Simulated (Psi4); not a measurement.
CH₂Cl, charge +1, singlet, geometry from GFN2-xTB (a state made from the parent by changing its charge); PBE0/6-31G, TDA (Psi4).

Input for Psi4:
```
memory 2 GB

molecule mol {
1 1
  C    -1.022296    0.027069   -0.039868
  Cl    0.548249   -0.014517    0.021381
  H    -1.568246    0.979122   -0.066484
  H    -1.618203   -0.894749   -0.057783
symmetry c1
}

set basis 6-31g
set reference rks
set puream true
set save_jk true
set tdscf_states [5]
set tdscf_tda true
set d_convergence 1e-8

energy('td-pbe0')
print_variables()
```

Q: What does Psi4 print? Leave out banner, timings and long lists.

A: 
```
   => Loading Basis Set <=

    Name: 6-31G
    Role: ORBITAL
    Keyword: BASIS

         ---------------------------------------------------------
                                   SCF
               by Justin Turney, Rob Parrish, Andy Simmonett
                          and Daniel G. A. Smith
                              RKS Reference
         ---------------------------------------------------------

  ==> Geometry <==

    Molecular point group: c1
    Full point group: C1

    Geometry (in Angstrom), charge = 1, multiplicity = 1:

       Center              X                  Y                   Z               Mass
    ------------   -----------------  -----------------  -----------------  -----------------
         C           -1.097681136949     0.029065174452    -0.042807983828    12.000000000000
         CL           0.472863863051    -0.012520825548     0.018441016172    34.968852682000
         H           -1.643631136949     0.981118174452    -0.069423983828     1.007825032230
         H           -1.693588136949    -0.892752825548    -0.060722983828     1.007825032230

  Running in c1 symmetry.

  Rotational constants: A =      9.52016  B =      0.60309  C =      0.56716 [cm^-1]
  Rotational constants: A = 285407.08779  B =  18080.27603  C =  17003.14261 [MHz]
  Nuclear repulsion =   48.085907763588374

  Charge       = 1
  Multiplicity = 1
  Electrons    = 24
  Nalpha       = 12
  Nbeta        = 12

  ==> Algorithm <==

  SCF Algorithm Type is DF.
  DIIS enabled.
  MOM disabled.
  Fractional occupation disabled.
  Guess Type is SAD.
  Energy threshold   = 1.00e-06
  Density threshold  = 1.00e-08
  Integral threshold = 1.00e-12

  ==> Primary Basis <==

  Basis Set: 6-31G
    Blend: 6-31G
    Number of shells: 16
    Number of basis functions: 26
    Number of Cartesian functions: 26
    Spherical Harmonics?: true
    Max angular momentum: 1

  ==> DFT Potential <==

   => LibXC <=

    Version 7.1.2
    S. Lehtola, C. Steigemann, M. J. T. Oliveira, and M. A. L. Marques,  SoftwareX 7, 1–5 (2018) (10.1016/j.softx.2017.11.002)

   => Composite Functional: PBE0 <=

    PBE0 Hyb-GGA Exchange-Correlation Functional

    C. Adamo and V. Barone,  J. Chem. Phys. 110, 6158 (1999) (10.1063/1.478522)
    M. Ernzerhof and G. E. Scuseria,  J. Chem. Phys. 110, 5029 (1999) (10.1063/1.478401)

    Deriv               =              1
    GGA                 =           TRUE
    Meta                =          FALSE

[...]
  @DF-RKS Final Energy:  -498.84916211168132
    Total Energy =                       -498.8491621116812667
[...]
     1        A->A (1 A)       0.12947         3.52311        -498.71969       0.0000          0.0000          0.0000          0.0000
     2        A->A (1 A)       0.29294         7.97133        -498.55622       0.0017          0.0002         -0.0000         -0.0000
     3        A->A (1 A)       0.30233         8.22676        -498.54683       0.0000          0.0000          0.0000          0.0000
     4        A->A (1 A)       0.30890         8.40557        -498.54026       0.2789          0.0004         -0.0000          0.0000
     5        A->A (1 A)       0.37778         10.28005       -498.47138       0.0005          0.0036          0.0000          0.0000

Contributing excitations
Only contributions with abs(coeff) > 1.00e-01 will be printed:

Excited State    1 (1 A):   0.12947 au   351.92 nm f = 0.0000
  Sums of squares: Xssq =  1.000000e+00
     12a  ->  13a    -0.999491 (99.898%)

Excited State    2 (1 A):   0.29294 au   155.54 nm f = 0.0017
  Sums of squares: Xssq =  1.000000e+00
     10a  ->  13a    -0.996402 (99.282%)

Excited State    3 (1 A):   0.30233 au   150.71 nm f = 0.0000
  Sums of squares: Xssq =  1.000000e+00
      9a  ->  13a     0.999079 (99.816%)

Excited State    4 (1 A):   0.30890 au   147.50 nm f = 0.2789
  Sums of squares: Xssq =  1.000000e+00
     10a  ->  14a    -0.250758 ( 6.288%)
     10a  ->  15a     0.133630 ( 1.786%)
     11a  ->  13a    -0.941160 (88.578%)

Excited State    5 (1 A):   0.37778 au   120.61 nm f = 0.0005
  Sums of squares: Xssq =  1.000000e+00
     12a  ->  14a    -0.994310 (98.865%)

******************************************************************************************
**********                               WARNING                                **********
**********       The names of excited state variables changed between 1.5       **********
**********     and 1.6. For a quick solution, remove the symmetry specifier     **********
**********   from the variable name. For full details, see 'Notes on Psivars'   **********
**********                        in the documentation.                         **********
******************************************************************************************

  Variable Map:
  ----------------------------------------------------------------------------
[...]
  Array Variable Map:
  ----------------------------------------------------------------------------
[...]
[...]
```
